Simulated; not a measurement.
Reactions of Cl₂GaH₃Si, SMILES `[SiH3][Ga]([Cl])[Cl]`.

Program: an electronic-structure code. Geometries: PBE0-D4/def2-TZVP. ΔE: electronic, gas phase. CCSD(T)/CBS is the MP2 limit (def2-TZVPP, def2-QZVPP) plus CCSD(T) − MP2 in def2-TZVPP, frozen cores. This one scheme is used for every species. For Ga, Ge outer-core shells are correlated without core-valence functions, which leaves a few kJ/mol of doubt a bond. Scalar relativity is left out up to krypton. Each species was taken in one conformer, which may not be the lowest.

| reaction | HF/CBS(def2) (kcal/mol) | CCSD(T)/CBS(def2) (kcal/mol) |
| --- | --- | --- |
| `[SiH3][Ga]([Cl])[Cl]` + NH₃ → `N[SiH3]` + `[Cl][GaH][Cl]` | -8.2 | -2.5 |
| `[SiH3][Ga]([Cl])[Cl]` + `[SiH3][NH][GeH3]` → `[SiH3][N]([SiH3])[GeH3]` + `[Cl][GaH][Cl]` | -9.1 | -7.3 |
| `[SiH3][Ga]([Cl])[Cl]` + H–F → `[F][Ga]([SiH3])[Cl]` + HCl | 6.3 | 8.2 |
| `[SiH3][Ga]([Cl])[Cl]` + CH₃NH₂ → `C[NH][Ga]([Cl])[Cl]` + SiH₄ | -5.4 | -4.3 |
| `[SiH3][Ga]([Cl])[Cl]` + `CC(C)N` → `CC(C)[NH][Ga]([Cl])[Cl]` + SiH₄ | -5.0 | -4.8 |
| `[SiH3][Ga]([Cl])[Cl]` + `CNC` → `C[N](C)[Ga]([Cl])[Cl]` + SiH₄ | -3.4 | -5.0 |

Largest T1 diagnostic: 0.013, for `[F][Ga]([SiH3])[Cl]`.

Wall times of runs on species here: PBE0-D4/def2-TZVP vibrational analysis (16 runs), 1.2 s to 4.8 min each. They ran on 2 to 4 threads of various AMD EPYC and Arm Neoverse processors (where recorded), plus one NVIDIA H100 GPU for 2 of the runs. Some shared hosts and GPUs; development build.
